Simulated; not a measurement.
Reactions of BBrH4N2 (`NB(N)Br`).

Gas-phase electronic energies from the program, PBE0-D4/def2-TZVP geometries. CCSD(T)/CBS is the MP2 limit (def2-TZVPP, def2-QZVPP) plus CCSD(T) − MP2 in def2-TZVPP, frozen cores. This one scheme is used for every species. For Br outer-core shells are correlated without core-valence functions, which leaves a few kJ/mol of doubt a bond. Scalar relativity is left out up to krypton. One conformer a species, not always the lowest.

```csv
reaction,CCSD/CBS(def2) (eV)
`NB(N)Br` + HCl → `NB(Cl)Br` + NH₃,0.14
`NB(N)Br` + H–F → `NB(N)F` + HBr,-0.52
`NB(N)Br` + H₂ → `NBBr` + NH₃,0.64
`NB(N)Br` + H₂S → `NB(S)Br` + NH₃,0.35
`NB(N)Br` + H₂ → `NBN` + HBr,0.58
`NB(N)Br` + CH₄ → `CB(N)Br` + NH₃,0.88
`NB(N)Br` + `O[SiH3]` → `NB(Br)O[SiH3]` + NH₃,-0.35
`NB(N)Br` + HBr → `NB(Br)Br` + NH₃,0.20
`NB(N)Br` + H₂O → `NB(N)O` + HBr,-0.17
`NB(N)Br` + CH₃OH → `COB(N)Br` + NH₃,-0.30
```

Give the CCSD(T)/CBS values in the same order. (Best estimate.)

Computed: 0.11, -0.48, 0.66, 0.31, 0.62, 0.86, -0.36, 0.17, -0.14, -0.32 eV.

Largest T1 diagnostic: 0.011, for `NBN`.

Wall-clock times of runs on species here: PBE0-D4/def2-TZVP vibrational analysis (19 runs), 0.15 s to 3.4 min each. They ran on 2 to 4 threads of various AMD EPYC, Arm Neoverse and Intel Xeon processors (where recorded). Some shared hosts; development build.
